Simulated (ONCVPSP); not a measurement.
# Cs: ONCV pseudisation with LDA (Perdew-Zunger), fully relativistic reference atom.

Cs, optimised norm-conserving Vanderbilt (ONCV), made with ONCVPSP 4.0.1 (LDA (Perdew-Zunger), fully relativistic). Core [Kr] 4d10 5s2, reference 5p6 6s0.5 6p0.5. Waves: 6s: rc 3.20 bohr, ncon 4, nbas 7, qcut 1.8 1/bohr, 2 projectors, debl 3.5 Ha; 5p+6p: rc 2.95 bohr, ncon 4, nbas 7, qcut 5.1 1/bohr, 2 projectors; d scattering state at 0.36 Ha: rc 2.90 bohr, ncon 4, nbas 7, qcut 3.9 1/bohr, local. Local part: the d channel. Core correction: Teter function, fcfact 4.5, rcfact 1.25.

Open shells are filled in proportion to 2j + 1.

All-electron outer shells of the reference configuration (LDA (Perdew-Zunger), scalar-relativistic, ld1.x):

| shell | level (eV) | outermost node (bohr) | outermost maximum (bohr) |
| --- | --- | --- | --- |
| 5s | -27.55 | 0.82 | 1.54 |
| 5p | -14.25 | 0.89 | 1.76 |
| 6s | -2.56 | 2.10 | 4.56 |
| 6p | -1.09 | 2.59 | 6.64 |

Problem. Does this generation succeed?

Solution. No. ONCVPSP 4.0.1 stopped with "optimize: ERROR ps0norm > uunorm, code will stop": the continuity conditions at rc already need more norm inside rc than the all-electron wave has, so norm conservation cannot be met. It happened in the s channel.

The ONCVPSP run behind this lasted 0.73 s of wall time on one thread (processor not recorded).
